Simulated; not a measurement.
A set of 12 reactions (ligand exchange), with CCSD(T)/CBS values in kJ/mol:

```csv
reaction,ΔE
`[NH2][In]([Cl])[Br]` + `CNC` → `C[N](C)[In]([NH2])[Cl]` + HBr,122.5
`C[CH]([SiH3])[InH2]` + CH₃SH → `C[S][InH2]` + `CC[SiH3]`,-108.6
`[OH][Ga]([SiH3])[GaH2]` + `O[SiH2]S` → `[SiH3]O[SiH2]S` + `[OH][GaH][GaH2]`,-80.9
`N[SiH2][AsH]O` + `N[Si](O)(Cl)Cl` → `N[SiH2]O[Si](N)(Cl)Cl` + `O[AsH2]`,-108.5
`CO[Si](O)(F)Cl` + HCl → `CO[Si](F)(Cl)Cl` + H₂O,13.3
`[SiH3][SiH2][O][GeH3]` + CH₃OH → `CO[SiH2][O][GeH3]` + SiH₄,-118.7
`[OH][Ga]([SiH3])[GaH2]` + `C#C[SeH]` → `C#C[Se][SiH3]` + `[OH][GaH][GaH2]`,-43.0
`[CH3][Ta](=[O])([Cl])[Cl]` + H–F → `[CH3][Ta](=[O])([F])[Cl]` + HCl,-5.1
`C[O][W](=[O])(=[S])[Cl]` + H–F → `C[O][W](=[O])([F])=[S]` + HCl,13.5
`[SiH3][SiH]1C[SiH2]O1` + `CBN[SiH3]` → `CBN([SiH3])[SiH3]` + `C1[SiH2]O[SiH2]1`,-41.7
`C[N](C)[Ga]([NH2])[N](C)C` + HCl → `C[N](C)[Ga]([Cl])[N](C)C` + NH₃,-98.4
`CC[Si](Cl)(Cl)Cl` + `O[SiH3]` → `[SiH3]O[Si](Cl)(Cl)Cl` + `CC`,-115.0
```

Calculated with an electronic-structure code (gas phase, PBE0-D4/def2-TZVP geometries, no zero-point term in ΔE). CCSD(T)/CBS adds triple-zeta CCSD(T) − MP2 to the extrapolated MP2 energy (def2 sets, frozen cores). This one scheme is used for every species. DFT in def2-TZVPP. B3LYP here is the variant with VWN-RPA as its local correlation; programs differ in this. def2 core potentials past Kr. For As, Br, Ga, Ge, In, Se, Ta, W outer-core shells are correlated without core-valence functions, which leaves a few kJ/mol of doubt a bond. Scalar relativity is left out up to krypton. One conformer a species, not always the lowest.

(1) Give the mean, mean absolute and largest difference (level minus CCSD(T)/CBS, kJ/mol) for: r2SCAN-D4, B3LYP-D4, ωB97M-V, PBE, PBE0, B3LYP, HF/def2-TZVPP, MP2/def2-TZVPP, SCS-MP2/def2-TZVPP, CCSD/def2-TZVPP, CCSD(T)/def2-TZVPP, HF/def2-QZVPP, HF/CBS(def2), CCSD/CBS(def2). (Best estimate.)

The largest T1 diagnostic in the set is 0.022, for `C[O][W](=[O])([F])=[S]` (customary mark 0.02).

CCSD(T)/CBS is a level of theory with its own doubt, and the functionals carry their triple-zeta basis error, so these figures describe this set and don't rank the functionals.

Answers

(1) The program gave:
```csv
level,mean,mean absolute,largest
r2SCAN-D4,-0.4,6.6,-15.0
B3LYP-D4,-1.7,5.2,-12.5
ωB97M-V,-2.9,4.9,-15.2
PBE,7.3,14.8,27.2
PBE0,5.2,10.8,17.3
B3LYP,-1.2,8.6,-19.4
HF/def2-TZVPP,-10.0,19.4,41.2
MP2/def2-TZVPP,-1.0,5.5,15.7
SCS-MP2/def2-TZVPP,-3.4,5.1,-12.3
CCSD/def2-TZVPP,-1.6,4.2,8.3
CCSD(T)/def2-TZVPP,-0.3,2.2,5.9
HF/def2-QZVPP,-11.1,20.3,40.1
HF/CBS(def2),-11.2,20.5,39.9
CCSD/CBS(def2),-1.2,2.5,5.3
```

Wall-clock times of runs on species here (2 to 22 atoms): PBE0-D4/def2-TZVPP single point (42 runs), 0.15 to 9.5 s each on 2 to 4 threads, plus one NVIDIA H100 GPU for 7 of the runs; B97M-V/def2-TZVPP single point (37 runs), 0.45 to 21 s each on 2 to 4 threads, plus one NVIDIA H100 GPU for 3 of the runs; MP2/def2-QZVPP single point (32 runs), 3.2 to 39 s each on 2 to 4 threads, plus one NVIDIA H100 GPU for 7 of the runs; PBE0-D4/def2-TZVP vibrational analysis (35 runs), 0.8 s to 5.4 min each on 2 to 4 threads, plus one NVIDIA H100 GPU for one of the runs. They ran on various AMD EPYC, Arm Neoverse and Intel Xeon processors (where recorded). Some hosts and some GPUs were shared, and the program was a development build.
